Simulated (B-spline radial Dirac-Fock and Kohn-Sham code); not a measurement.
Magnetic form factor of the 5f shell of Fm⁺

System: the Fm⁺ ion, 1s2 2s2 2p6 3s2 3p6 3d10 4s2 4p6 4d10 4f14 5s2 5p6 5d10 5f12 6s2 6p6 7s1.

Input file task.json (cfg lists n, l and occupation; rrms is the nuclear radius in fm):

```json
{"items": [{
  "Z": 100,
  "q": 1,
  "cfg": [[1, 0, 2], [2, 0, 2], [2, 1, 6], [3, 0, 2], [3, 1, 6], [3, 2, 10], [4, 0, 2], [4, 1, 6], [4, 2, 10], [4, 3, 14], [5, 0, 2], [5, 1, 6], [5, 2, 10], [5, 3, 12], [6, 0, 2], [6, 1, 6], [7, 0, 1]],
  "A": 257,
  "rrms": 5.8852,
  "do": ["scatter"],
  "s": [0.0, 0.05, 0.1, 0.15, 0.2, 0.25, 0.3, 0.35, 0.4, 0.45, 0.5, 0.6, 0.7, 0.8, 0.9, 1.0, 1.1, 1.2, 1.4, 1.6, 1.8, 2.0, 2.5, 3.0, 3.5, 4.0, 5.0, 6.0],
  "pz": [0, 0.1, 0.13, 0.18, 0.24, 0.32, 0.43, 0.57, 0.76, 1.0, 1.4, 1.8, 2.4, 3.2, 4.3, 5.8, 7.7, 10.0, 14.0, 18.0, 25.0],
  "hv_scatter": [2000, 8047.8, 20000, 30000, 100000, 200000, 500000, 1000000]
}]}
```

Command: `python xray_run.py task.json out`

Level of theory: Dirac-Fock densities; an atomic code on a B-spline grid. ⟨j_K⟩ is the integral of the 5f radial density with the spherical Bessel function j_K(4πsr), s = sin θ/λ.

```csv
s (Å⁻¹),⟨j0⟩,⟨j2⟩,⟨j4⟩,⟨j6⟩
0,1.0000,0.0000,0.0000,0.0000
0.05,0.9732,0.0107,0.0001,0.0000
0.1,0.8981,0.0395,0.0009,0.0000
0.15,0.7888,0.0790,0.0038,0.0002
0.2,0.6620,0.1205,0.0099,0.0007
0.25,0.5325,0.1572,0.0193,0.0020
0.3,0.4107,0.1851,0.0312,0.0044
0.35,0.3032,0.2027,0.0446,0.0078
0.4,0.2127,0.2101,0.0582,0.0123
0.45,0.1399,0.2087,0.0711,0.0176
0.5,0.0837,0.2001,0.0824,0.0235
0.6,0.0132,0.1688,0.0986,0.0360
0.7,-0.0163,0.1291,0.1053,0.0475
0.8,-0.0212,0.0901,0.1035,0.0567
0.9,-0.0139,0.0569,0.0951,0.0627
1,-0.0024,0.0315,0.0827,0.0653
1.1,0.0089,0.0139,0.0684,0.0649
1.2,0.0176,0.0031,0.0540,0.0619
1.4,0.0258,-0.0043,0.0290,0.0509
1.6,0.0242,-0.0014,0.0119,0.0373
```

Radial moments of the shell: ⟨r²⟩ = 1.484, ⟨r⁴⟩ = 4.934, ⟨r⁶⟩ = 35.21 in powers of bohr.

Values without a named source are computed, but for edge energies of neutral atoms, which are taken from tables.
